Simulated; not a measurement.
All-electron atom: the rhenium ion Re4+ in [Xe] 4f14 5d3. All-electron calculation, scalar-relativistic Kohn-Sham, RPBE, spin-unpolarised, spherical densities, point nucleus. Program: a radial shooting solver on a logarithmic mesh with Libxc functionals.

Unscreened Slater integrals over Kohn-Sham orbitals (cm^-1). Empty in this configuration: 6s.

F0(5d,5d): 124030
F2(5d,5d): 65541
F4(5d,5d): 43710
F0(5d,4f): 158450
F2(5d,4f): 38445
F4(5d,4f): 18279
G1(5d,4f): 14244
G3(5d,4f): 12802
G5(5d,4f): 10081
F0(5d,5p): 140160
F2(5d,5p): 70124
G1(5d,5p): 84058
G3(5d,5p): 52247
F0(5d,5s): 145800
G2(5d,5s): 54794
F0(5d,6s): 94245
G2(5d,6s): 23789
F0(4f,4f): 349150
F2(4f,4f): 169920
F4(4f,4f): 107430
F6(4f,4f): 77532
F0(4f,5p): 203820
F2(4f,5p): 65142
G2(4f,5p): 27735
G4(4f,5p): 22676
F0(4f,5s): 228330
G3(4f,5s): 34892
F0(4f,6s): 107080
G3(4f,6s): 4059.5
F0(5p,5p): 166790
F2(5p,5p): 90326
F0(5p,5s): 177670
G1(5p,5s): 118920
F0(5p,6s): 99635
G1(5p,6s): 9095.9
F0(5s,5s): 191780
F0(5s,6s): 101540
G0(5s,6s): 5241.2
F0(6s,6s): 81951

Derived for the open shells (J is the average intra-shell exchange parameter used in DFT+U). 5d: Racah B = F2/49 - 5 F4/441 = 842.0 cm^-1, C = 35 F4/441 = 3469 cm^-1, C/B = 4.12, F4/F2 = 0.667, J = (F2 + F4)/14 = 7804 cm^-1.

The calculation behind this took 0.17 s of wall time on one thread of Arm Neoverse V2. The host was shared with other jobs, which can slow a run.
